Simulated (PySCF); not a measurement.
The same groups moved round the core (quinoline silyl+mercapto). Gas-phase values, no solvent. One relaxed conformer stands for each flexible species; it need not be the lowest. Strings in code marks are SMILES.

Quantity: electronic energy of isomers of C9H9NSSi relative to `[SiH3]c1cc2ccccc2nc1S` (N–C–S–H torsion 0°), in kcal/mol.

Case: `[SiH3]c1cc(S)cc2cccnc12` (C–C–S–H torsion 0°). Geometry of `c1ccnc2c([SiH3])cc(cc12)S` (neutral, multiplicity 1, Å):

```xyz
21

Si    -2.1881    -1.8170     0.7440
C     -1.1738    -0.3248     0.1699
C     -1.7346     0.8822    -0.2294
C     -0.9201     1.9790    -0.6548
S     -1.6248     3.5244    -1.1670
C      0.4685     1.8447    -0.6729
C      1.0789     0.6258    -0.2717
C      2.4881     0.4143    -0.2635
C      2.9877    -0.8121     0.1455
C      2.0767    -1.8293     0.5471
N      0.7609    -1.6720     0.5537
C      0.2501    -0.4721     0.1546
H     -3.6371    -1.4011     0.6661
H     -1.9939    -3.0072    -0.1504
H     -1.8841    -2.1904     2.1661
H     -2.8300     1.0038    -0.2207
H     -2.9236     3.1648    -0.9764
H      1.1074     2.6809    -0.9979
H      3.1612     1.2262    -0.5817
H      4.0700    -1.0082     0.1637
H      2.4608    -2.8118     0.8757
```

Problem. Estimate the electronic energy of isomers of C9H9NSSi relative to `[SiH3]c1cc2ccccc2nc1S` (N–C–S–H torsion 0°) that B3LYP/3-21G // PBE-D3(BJ)/def2-SVP (PySCF) returns for this input.

Solution. -0.26 kcal/mol.
